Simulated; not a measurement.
A geometry relaxed with r2SCAN-D4/def2-TZVP, charge 0, multiplicity 1:

```xyz
5

Ge     0.0000     0.0000     0.0000
H     -0.8365    -0.6313    -1.1145
H      0.2147     1.4843    -0.3020
H      1.3553    -0.7050     0.0821
H     -0.7334    -0.1480     1.3345
```

### Question
Write the SMILES and the bond lengths and angles.

### Answer
`[GeH4]`
Bonds (Å): Ge1–H2 1.530, Ge1–H3 1.530, Ge1–H4 1.530, Ge1–H5 1.530. Angles (°): H2–Ge1–H3 109.5, H2–Ge1–H4 109.5, H2–Ge1–H5 109.5, H3–Ge1–H4 109.5, H3–Ge1–H5 109.5, H4–Ge1–H5 109.5.
